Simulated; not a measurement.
C12H10N2Zr⁺, that is ZrCp2(CN)2 with one electron fewer, relaxed as a doublet with UKS PBE-D4/def2-SVP, starting from the PBE-D4/def2-SVP geometry of the neutral singlet. Force threshold 0.03 eV/Å.

In the def2 sets Zr takes a core potential; there is no spin–orbit coupling.

Start:

```csv
atom,x (Å),y (Å),z (Å)
Zr1,-0.075,0.398,0.039
C2,0.660,-1.285,-1.660
C3,1.528,-0.165,-1.809
C4,0.751,0.936,-2.284
C5,-0.596,0.497,-2.428
C6,-0.657,-0.874,-2.027
H7,0.955,-2.289,-1.332
H8,2.603,-0.141,-1.589
H9,1.127,1.946,-2.485
H10,-1.441,1.105,-2.770
H11,-1.559,-1.499,-2.021
C12,-0.554,-1.668,1.339
C13,-1.387,-0.668,1.916
C14,-0.544,0.311,2.524
C15,0.811,-0.100,2.352
C16,0.810,-1.314,1.605
H17,-0.898,-2.566,0.810
H18,-2.482,-0.636,1.881
H19,-0.881,1.229,3.020
H20,1.695,0.437,2.712
H21,1.697,-1.892,1.318
C22,1.434,2.010,0.432
N23,2.207,2.880,0.626
C24,-2.081,1.398,-0.065
N25,-3.123,1.949,-0.101
```

```csv
step,energy (eV),largest force component (eV/Å),SCF passes
1,-16830.2386,1.219,39
2,-16830.3457,0.576,37
3,-16830.3859,0.306,31
4,-16830.3894,0.096,29
5,-16830.3902,0.020,27
```

Force components are those of the run's own axes.

End:

```xyz
25

Zr   -0.099    0.531    0.056
C     0.643   -1.290   -1.568
C     1.529   -0.182   -1.745
C     0.774    0.892   -2.285
C    -0.609    0.456   -2.414
C    -0.684   -0.880   -1.958
H     0.937   -2.306   -1.272
H     2.608   -0.170   -1.542
H     1.170    1.874   -2.579
H    -1.433    1.048   -2.832
H    -1.584   -1.509   -1.957
C    -0.545   -1.662    1.259
C    -1.386   -0.694    1.860
C    -0.543    0.252    2.534
C     0.834   -0.120    2.314
C     0.836   -1.300    1.536
H    -0.878   -2.572    0.743
H    -2.483   -0.687    1.857
H    -0.890    1.113    3.125
H     1.711    0.396    2.725
H     1.723   -1.885    1.258
C     1.396    2.110    0.434
N     2.158    2.998    0.614
C    -2.074    1.508   -0.063
N    -3.111    2.080   -0.101
```

By distances, no bond broke or formed. The bond that changes most is Zr1–C12, from 2.49 to 2.54 Å (atoms count from 1).

No frequencies were taken in this run, so the end may be a saddle point.

Run time 26 s (2 threads of AMD EPYC 7R13 on a shared host and a share (18 GiB) of an NVIDIA H100 80GB HBM3).
